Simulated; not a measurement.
All-electron atom: No in [Rn] 5f14 7s2. Method: non-relativistic Kohn-Sham, PBE, spin-polarised, spherical densities, point nucleus; relativity is left out, which matters for an element this heavy; computed with a radial shooting solver on a logarithmic mesh with Libxc functionals.

Normalised radial functions P(r) = r R(r), r in bohr:

```
   r/bohr * 6p, o 5f (the largest magnitude, 1.11, reaches the edge; | marks zero, & curves that meet)
 0.001317                             &
 0.002146                             &
 0.003524                             &
  0.00574                             o*
 0.009352                             o*
  0.01536                             o  *
  0.02502                             o   *
  0.04075                             |o *
  0.06692                           * |  o
    0.109                        *    |       o
    0.179                             |  *          o
   0.2916                             |     * o
   0.4751              o    *         |
   0.7802  o                          *
    1.271            o                |                    *
     2.07                       o     |               *
      3.4                            o|   *
    5.539                             &
    9.096                             &
    14.82                             &
```

6p: eigenvalue -23.558 eV, 4 radial nodes at r = 0.0587, 0.160, 0.357, 0.787 bohr, <r> = 1.69 bohr, 90 % of the charge inside 2.46 bohr. 5f: eigenvalue -15.783 eV, 1 radial node at r = 0.351 bohr, <r> = 0.971 bohr, 90 % of the charge inside 1.53 bohr.

Time and hardware: the run behind this took 0.52 s of wall time on one thread of Arm Neoverse N1. The host was shared, so the time is rough.
